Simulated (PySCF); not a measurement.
# Finite-field polarisability of P²⁺ (phosphorus, charge +2)

[Ne] 3s2 3p1, 2P determinant. Calculation: PySCF 2.14, in aug-cc-pCVTZ-DK (8s7p5d3f, 75 functions); scalar relativity by spin-free X2C-1e. Frozen: [Ne]. Energy changes in a uniform field (μhartree):

| axis | F (au) | HF | MP2 | CCSD | CCSD(T) |
| --- | --- | --- | --- | --- | --- |
| x | 0.0045 | -98.584 | -95.550 | -94.441 | -94.342 |
| x | 0.009 | -394.356 | -382.229 | -377.790 | -377.395 |
| y | 0.0047 | -99.878 | -97.325 | -95.630 | -95.581 |
| y | 0.0094 | -399.603 | -389.397 | -382.615 | -382.420 |

By symmetry the remaining axis equals x.

(1) Derive α along x at CCSD(T) from the two fields.

(2) And the mean polarisability at each level?

Results:

(1) With ΔE = −αF²/2 − γF⁴/24, α = −(16 ΔE(F) − ΔE(2F))/(6F²) = 9.318 bohr³.

(2) The components xx, yy, zz at CCSD(T) are 9.318, 8.653, 9.318, the third axis being equal by symmetry to one of the two computed. Means: HF 9.505, MP2 9.228, CCSD 9.104, CCSD(T) 9.096 bohr³.
